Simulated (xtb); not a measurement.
xtb was given this input:
```
$ xtb mol.xyz --gfn 0 --chrg -1 --json

# file mol.xyz
15

C      2.25448555     0.05120584    -0.17381377
O      1.07759142    -0.59164621    -0.46347179
Si    -0.35498896     0.03193566     0.22413356
C     -0.94097293     1.34483251    -1.06799139
C     -1.51329180    -1.45706117    -0.10439502
O     -0.21804898     0.54407629     1.67102667
H      2.28590263     0.36571020     0.87544644
H      3.09944404    -0.62348737    -0.37033015
H      2.38479441     0.95363432    -0.79310480
H     -1.95318039     1.67516891    -0.84418045
H     -0.93425768     0.97435378    -2.09129606
H     -0.30174571     2.22585811    -1.03406564
H     -1.30463526    -2.26700491     0.58903886
H     -2.54351852    -1.14882038     0.05949363
H     -1.44062231    -1.85581587    -1.11210942
```

Question: Give the partial charges in atom order at the level GFN0-xTB (xtb).

Answer: C1 0.04, O2 -0.55, Si3 0.87, C4 -0.61, C5 -0.61, O6 -0.79, H7 0.04, H8 -0.02, H9 -0.01, H10 0.10, H11 0.11, H12 0.12, H13 0.12, H14 0.10, H15 0.11

Question: Give the total energy at the level GFN0-xTB.

Answer: -21.1468 Eh

Question: Give the HOMO-LUMO gap at the level GFN0-xTB.

Answer: 6.14 eV
